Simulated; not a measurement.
Tc+, configuration [Kr] 4d5 5s1.

Calculated with a radial shooting solver on a logarithmic mesh with Libxc functionals: scalar-relativistic Kohn-Sham, BLYP, spin-polarised, spherical densities, point nucleus; open shells are filled with parallel spins first (spin-orbit coupling, left out, can overturn this in heavy ions).

Energy parts (Ry):
part                        energy
total                  -8572.01833
kinetic                 8851.83170
electron-nucleus      -20635.76960
Hartree                 3469.46268
exchange-correlation    -257.54310

Orbitals (lengths in bohr, moments of r in powers of bohr):
[
 {"orbital": "1s up", "occ.": "1", "eigenvalue (Ry)": "-1534.614", "<r^4>": "6.517e-06"},
 {"orbital": "1s down", "occ.": "1", "eigenvalue (Ry)": "-1534.613", "<r^4>": "6.517e-06"},
 {"orbital": "2s up", "occ.": "1", "eigenvalue (Ry)": "-219.3946", "<r^4>": "0.001197"},
 {"orbital": "2s down", "occ.": "1", "eigenvalue (Ry)": "-219.3475", "<r^4>": "0.001197"},
 {"orbital": "2p up", "occ.": "3", "eigenvalue (Ry)": "-196.4271", "<r^4>": "0.0008575"},
 {"orbital": "2p down", "occ.": "3", "eigenvalue (Ry)": "-196.3912", "<r^4>": "0.0008572"},
 {"orbital": "3s up", "occ.": "1", "eigenvalue (Ry)": "-38.61550", "<r^4>": "0.06048"},
 {"orbital": "3s down", "occ.": "1", "eigenvalue (Ry)": "-38.58880", "<r^4>": "0.06038"},
 {"orbital": "3p up", "occ.": "3", "eigenvalue (Ry)": "-31.08180", "<r^4>": "0.06632"},
 {"orbital": "3p down", "occ.": "3", "eigenvalue (Ry)": "-31.05191", "<r^4>": "0.06612"},
 {"orbital": "3d up", "occ.": "5", "eigenvalue (Ry)": "-18.88805", "<r^4>": "0.07051"},
 {"orbital": "3d down", "occ.": "5", "eigenvalue (Ry)": "-18.84328", "<r^4>": "0.07005"},
 {"orbital": "4s up", "occ.": "1", "eigenvalue (Ry)": "-6.00195", "<r^4>": "2.445"},
 {"orbital": "4s down", "occ.": "1", "eigenvalue (Ry)": "-5.77326", "<r^4>": "2.413"},
 {"orbital": "4p up", "occ.": "3", "eigenvalue (Ry)": "-3.94749", "<r^4>": "3.960"},
 {"orbital": "4p down", "occ.": "3", "eigenvalue (Ry)": "-3.70472", "<r^4>": "3.956"},
 {"orbital": "4d up", "occ.": "5", "eigenvalue (Ry)": "-1.09943", "<r^4>": "21.67"},
 {"orbital": "5s up", "occ.": "1", "eigenvalue (Ry)": "-0.87850", "<r^4>": "152.0"},
 {"orbital": "4d down", "occ.": "0", "eigenvalue (Ry)": "-0.86279", "<r^4>": "27.27"}
]

The highest occupied level is 5s up at -11.953 eV. The density falls to 0.001 e/bohr^3 at r = 4.17 bohr. Spin moment in Bohr magnetons: 6.

Timing: the calculation behind this took 0.27 s (wall time) on one thread (processor not recorded).
